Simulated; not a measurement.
The program was given this input:
Input:
```yaml
crystal:
  periodic: [false, false, false]
  atoms:
    - {symbol: F, position_ang: [-0.57180000, -0.66670000, -1.02590000]}
    - {symbol: C, position_ang: [-0.07130000, -0.00680000, 0.00470000]}
    - {symbol: F, position_ang: [-0.59490000, 1.21080000, 0.00190000]}
    - {symbol: F, position_ang: [-0.61044000, -0.85576000, 1.55618000]}
    - {symbol: Cl, position_ang: [1.69440000, 0.07590000, -0.09360000]}
basis:
  gaussian:
    orbitals: 6-31G
hamiltonian:
  xc: hf
total_charge: -1
correlation: {active_space: {window: {electrons: 3, orbitals: 5}}}
magnetization: {spin_polarized: false, initial_magnetization: 1}
```

This is the chlorotrifluoromethane anion, a doublet, at a fixed geometry with one C–F bond stretched well beyond the other two.

Q: Give the number of basis functions at the level CASSCF(3,5)/6-31G.

A: 49

Q: Estimate the total energy that CASSCF(3,5)/6-31G returns for this input.

A: -795.474044 Ha

A gas-phase anion may not be bound at this level; its values then depend on the basis.
